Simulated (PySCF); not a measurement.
This PySCF input asks for the NMR shieldings of `Cl/C=C(\C)[CH2][GeH2][CH]1CC1`, C7H13ClGe; the geometry comes from GFN2-xTB.

```python
import basis_set_exchange as bse
import numpy as np
from pyscf import gto, dft
from pyscf.prop import nmr

atoms = """
C     2.041580    0.904640   -0.171782
C     1.545044   -0.069377    0.846500
C     1.342447    0.232106    2.123076
Cl    1.629606    1.793778    2.805627
C     1.239456   -1.441717    0.344402
Ge   -0.681814   -1.585636   -0.183882
C    -1.281664   -0.114265   -1.329162
C    -2.675939    0.422334   -1.172938
C    -1.516524    1.231925   -0.705578
H     1.417398    0.855640   -1.063094
H     3.061552    0.650613   -0.460810
H     2.032306    1.919016    0.216221
H     0.986809   -0.486816    2.844739
H     1.429058   -2.190691    1.113020
H     1.871578   -1.670938   -0.512712
H    -0.914891   -2.921670   -0.852343
H    -1.519114   -1.562258    1.066756
H    -0.887569   -0.107163   -2.339142
H    -3.314378   -0.026632   -0.425461
H    -3.203718    0.739184   -2.060308
H    -1.246563    2.116447   -1.263358
H    -1.365069    1.330866    0.360159
"""
names = dict.fromkeys(["C", "Cl", "Ge", "H"], "pcSseg-1")
basis = {el: gto.basis.parse(bse.get_basis(n, elements=[el], fmt="nwchem")) for el, n in names.items()}
mol = gto.M(atom=atoms, basis=basis, charge=0, verbose=0)
mf = dft.RKS(mol, xc="PBE0")
mf.grids.level = 2
mf.grids.alignment = dft.numint.BLKSIZE   # the property module wants whole blocks of grid points
mf.conv_tol = 1e-9
mf.kernel()

calc = nmr.RKS(mf)   # GIAO
C = mf.mo_coeff
Co = C[:, mf.mo_occ > 0]
resp = mf.gen_response(singlet=True, hermi=2)
def vind(x):   # induced exchange potential for any number of trial vectors
    d = np.einsum("pi,xij,qj->xpq", C, 2 * x.reshape(-1, C.shape[1], Co.shape[1]), Co, optimize=True)
    return np.einsum("xpq,pi,qj->xij", resp(d - d.transpose(0, 2, 1)), C, Co, optimize=True).ravel()
mo1, _ = nmr.rhf.solve_mo1(calc, with_cphf=vind)
sigma = calc.kernel(mo1)
for i, s in enumerate(sigma):   # ppm
    w = np.linalg.eigvalsh((s + s.T) / 2)
    print("%2d %-2s iso %8.1f  s11 %8.1f  s22 %8.1f  s33 %8.1f" % (i, mol.atom_pure_symbol(i), w.mean(), *w))
```

Q: What are the results?

A: 
```
 0 C  iso    165.2  s11    151.1  s22    162.2  s33    182.4
 1 C  iso     40.6  s11    -74.3  s22     38.6  s33    157.6
 2 C  iso     64.9  s11    -27.7  s22    110.4  s33    111.9
 3 Cl iso    773.0  s11    572.3  s22    787.8  s33    959.0
 4 C  iso    162.4  s11    145.2  s22    154.3  s33    187.8
 5 Ge iso   1421.2  s11   1303.4  s22   1437.2  s33   1522.9
 6 C  iso    190.3  s11    159.9  s22    183.4  s33    227.6
 7 C  iso    182.8  s11    153.2  s22    177.3  s33    218.1
 8 C  iso    183.7  s11    153.6  s22    180.0  s33    217.6
 9 H  iso     29.8  s11     24.9  s22     30.1  s33     34.5
10 H  iso     30.0  s11     26.1  s22     26.6  s33     37.3
11 H  iso     28.9  s11     24.3  s22     29.3  s33     33.2
12 H  iso     25.9  s11     20.7  s22     26.8  s33     30.3
13 H  iso     29.6  s11     24.6  s22     28.0  s33     36.3
14 H  iso     30.0  s11     25.6  s22     28.7  s33     35.7
15 H  iso     27.2  s11     20.4  s22     21.9  s33     39.4
16 H  iso     28.6  s11     22.3  s22     24.3  s33     39.1
17 H  iso     31.8  s11     24.8  s22     27.8  s33     42.8
18 H  iso     31.5  s11     24.5  s22     29.7  s33     40.4
19 H  iso     31.0  s11     24.6  s22     26.4  s33     42.1
20 H  iso     31.1  s11     25.3  s22     26.9  s33     41.0
21 H  iso     31.3  s11     25.6  s22     28.8  s33     39.7
```

These numbers come from an equivalent density-fitted implementation of the same equations, which agrees with the script to about 0.01 ppm for H and up to a few tenths of a ppm for heavy atoms, so last digits may differ.

Relativistic effects, spin–orbit coupling among them, are left out; they matter for Ge and for the light atoms bonded to it.

Size and cost of the density-fitted run: 249 basis functions, 2.1 min wall time on 1 thread of an Arm Neoverse N1, shared host; peak memory 1.1 GiB.
